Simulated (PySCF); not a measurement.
Compound: C5H8FNSi.
SMILES with atom numbers: `[CH3:1][SiH2:2][n:3]1[cH:4][cH:5][cH:6][c:7]1[F:8]` (hydrogens: H9, H10, H11 on C1; H12, H13 on Si2; H14 on C4; H15 on C5; H16 on C6)

Computed, not measured: TDDFT CAM-B3LYP/def2-SVPD, vertical, gas phase, core orbitals frozen in the response (PySCF 2.14.0, density-fitted response routines). Geometry: PBE0-D3(BJ)/def2-SVP, one conformer, isolated molecule. Torsions of this conformer, `[CH3:1][SiH2:2][n:3]1[cH:4][cH:5][cH:6][c:7]1[F:8]`: C1–Si2–N3–C4 118°.

| state | λ (nm) | E (eV) | f | main configurations (H = HOMO, L = LUMO) |
| --- | --- | --- | --- | --- |
| S1 | 208.4 | 5.95 | 0.0011 | H→L+1 (48%), H→L (39%) |
| S2 | 200.4 | 6.19 | 0.034 | H→L+1 (35%), H→L (32%), H→L+3 (22%) |
| S3 | 195.4 | 6.34 | 0.061 | H→L+3 (42%), H→L+2 (26%) |
| S4 | 189.4 | 6.55 | 0.0097 | H→L+4 (48%), H-1→L+3 (13%), H→L+6 (12%) |
| S5 | 182.5 | 6.79 | 0.014 | H→L+5 (26%), H→L+4 (19%), H→L+3 (17%) |
| S6 | 180.3 | 6.88 | 0.011 | H→L+5 (58%), H→L+6 (8%) |

The lowest singlet comes at 208 nm (574 kJ/mol) in the ultraviolet; it is very weak; its leading configuration is HOMO→LUMO+1 (48%). The strongest level in the table is S3 at 6.34 eV (195 nm, f = 0.061). Löwdin shares by element: HOMO carbon 80% or more (atoms not listed hold the other 20%); LUMO silicon 29%, carbon 20% or more, hydrogen 16% or more (atoms not listed hold the other 34%). Of the 6 states listed, 4 reach f = 0.01 and none stays under 0.0005. The oscillator strengths of these states sum to 0.131; summed over the whole spectrum of an exact calculation they would give the number of electrons, 68 (Thomas–Reiche–Kuhn). Weighted by f, the mean energy of these states is 6.41 eV. Singlets were solved by full linear response.

Run time: the TDDFT CAM-B3LYP/def2-SVPD run behind this (16 atoms in its input) took 2.2 min (wall time) on one thread (processor not recorded).
